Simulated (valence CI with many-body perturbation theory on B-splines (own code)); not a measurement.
Results of a calculation; reference values are marked as such.
# A CI+MBPT run for Hs LXVIII

Method: valence CI with perturbative core correlation (CI+MBPT): five valence electrons over a frozen Dirac-Fock core [Kr], radial functions for each j: 7 s, 7 p, 8 d, 6 f, 4 g, 1 h, with the one-electron correlation potential Σ1 (screened to all orders), the two-electron term Σ2, the three-electron term Σ3, Breit, model QED; selected single and double excitations, second order for the rest (own B-spline code, finite nucleus).

Command, and the settings that its task file holds:

```sh
python run_cv.py task.json out
```

```
atom Hs  Z=108  mass_number=269  rms_radius_fm=5.9666
core [Kr]
valence 4d5
avg = 1
basis = M
breit = 1
cap = 40000
capref = 1200
cscale = 1
de = 0.0
dress = 0
eps = 2e-08
h = 0.27
hh = 1
l2 = 3
lcore = 6
maxit = 60
n2 = 5
natural = 1
nlev = 45
nno = [4, 4, 5, 4, 3, 1]
nroot = 26
nsp = [3, 3, 3, 2, 1, 0]
pt2 = 1
qed = 1
rpa = 1
s1 = 1
s2 = 1
s3 = 1
screen = 1
tol = 2e-05
```

(1) Roughly how long does this run take on one core of Arm Neoverse V2, and how much memory?

Log. The first blocks belong to the next ion, which gives the ionisation energy. Fields: 2J, parity (1 odd), roots, reference size, generating configurations, candidates as configurations/state functions, variational space P, stored matrix elements, Davidson steps; e2 is the range of second-order energies in hartree. The first line gives the box (bohr), its intervals, the orbitals and the steps of their self-consistent field. Window is the range of levels sought, series limit the energy at which the first omitted orbital would enter, core excitation an estimate of the first excitation out of the core, left out the lowest levels not solved, and shifts from estimates the range by which levels moved from their first estimate, all in cm⁻¹.

```
rmax 2.2 intervals 55 orbitals 59 references ['4d5', '4d4 4f', '4d3 4f2', '4d4 5s', '4d2 4f3'] scf 4 t 1.0
2J=0 par=0 roots 2 ref 26 generators 4 cand 4063/7974 P 1361/2538 nnz 1.2e+06 it 4
2J=0 par=0 roots 2 ref 26 generators 8 cand 6620/16661 P 1908/3804 nnz 2.4e+06 it 4
   second order: generators 11 cand 9063/23236 e2 -0.00003 -0.00001
reference levels 1532, estimated 28, window 1934522 1/cm; series limit 23539702, core excitation 2418153
2J=5 par=0 roots 5 ref 183 generators 8 cand 12987/429593 P 624/7996 nnz 1.5e+07 it 5
2J=5 par=0 roots 5 ref 183 generators 13 cand 12566/424273 P 1861/25219 nnz 1.3e+08 it 6
   second order: generators 14 cand 11329/407050 e2 -0.00065 -0.00024
2J=7 par=0 roots 3 ref 192 generators 4 cand 9724/362040 P 492/7984 nnz 1.6e+07 it 4
2J=7 par=0 roots 3 ref 192 generators 9 cand 12644/472921 P 1520/23986 nnz 1.2e+08 it 5
   second order: generators 10 cand 11616/456919 e2 -0.00076 -0.00038
2J=3 par=0 roots 3 ref 141 generators 7 cand 11308/290583 P 713/7984 nnz 1.4e+07 it 4
2J=3 par=0 roots 3 ref 141 generators 9 cand 12447/319589 P 2140/25498 nnz 1.2e+08 it 5
   second order: generators 11 cand 11020/302075 e2 -0.00024 -0.00014
2J=11 par=0 roots 2 ref 150 generators 4 cand 9398/318743 P 628/7967 nnz 1.6e+07 it 4
2J=11 par=0 roots 2 ref 150 generators 8 cand 12231/418455 P 1836/24128 nnz 1.2e+08 it 5
   second order: generators 10 cand 11023/402294 e2 -0.00023 -0.00019
2J=9 par=0 roots 2 ref 181 generators 5 cand 9618/356886 P 501/7988 nnz 1.6e+07 it 4
2J=9 par=0 roots 2 ref 181 generators 8 cand 12537/467365 P 1494/23915 nnz 1.3e+08 it 5
   second order: generators 10 cand 11544/451438 e2 -0.00054 -0.00038
2J=1 par=0 roots 2 ref 77 generators 6 cand 11049/155501 P 1163/7998 nnz 1.4e+07 it 4
2J=1 par=0 roots 2 ref 77 generators 9 cand 11858/168826 P 2444/17398 nnz 5.1e+07 it 5
   second order: generators 10 cand 10577/159426 e2 -0.00010 -0.00010
2J=13 par=0 roots 1 ref 112 generators 2 cand 7165/242213 P 676/7990 nnz 1.8e+07 it 4
2J=13 par=0 roots 1 ref 112 generators 5 cand 10781/335112 P 1616/19307 nnz 8.3e+07 it 5
   second order: generators 5 cand 9841/323795 e2 -0.00013 -0.00013
left out: unestimated 3096156, estimated 2146223, shifts from estimates -408 to 25
operators 2.7
```

The Davidson iterations converged.

No measured spectrum was set against this ion. As an estimate, large intervals hold to a few tenths of a per cent, small ones and those within an open d or f shell to about a per cent. The list stops below the first excitations out of the core. Only levels of the ground parity were solved; by the run's estimate the other parity begins above the list, which can be wrong where configurations are misplaced.

```
Valence energy                            : -936.0395 hartree
Ionisation energy                         : 4794.9 eV (NIST: 4790 ± 40 eV (theoretical))
Reference configurations for the orbitals : 4d5, 4d4 4f, 4d3 4f2, 4d4 5s, 4d2 4f3
Radial orbitals                           : 59
Box radius                                : 2.196 bohr
Largest variational space                 : 25498
Lowest levels                             : (4d3/2^4 4d5/2) J=5/2 0.00, (4d3/2^3 4d5/2^2) J=5/2 [a] 121.54, (4d3/2^3 4d5/2^2) J=7/2 [a] 128.85, (4d3/2^3 4d5/2^2) J=3/2 [a] 130.19, (4d3/2^3 4d5/2^2) J=11/2 130.24, (4d3/2^3 4d5/2^2) J=9/2 133.83, (4d3/2^3 4d5/2^2) J=5/2 [b] 136.56, (4d3/2^3 4d5/2^2) J=7/2 [b] 139.06, (4d3/2^3 4d5/2^2) J=1/2 140.08, (4d3/2^3 4d5/2^2) J=3/2 [b] 152.09 eV
```

Levels are named by their leading jj configuration (3d3/2^4 stands for four electrons in 3d with j = 3/2), which in mixed levels can hold well under half, so a name can repeat and another be missing. Letters in brackets count levels of one name in rising energy.

Answers

(1) 2.3 min on 1 thread of Arm Neoverse V2, with other jobs on the host, peak memory 1.3 GiB.
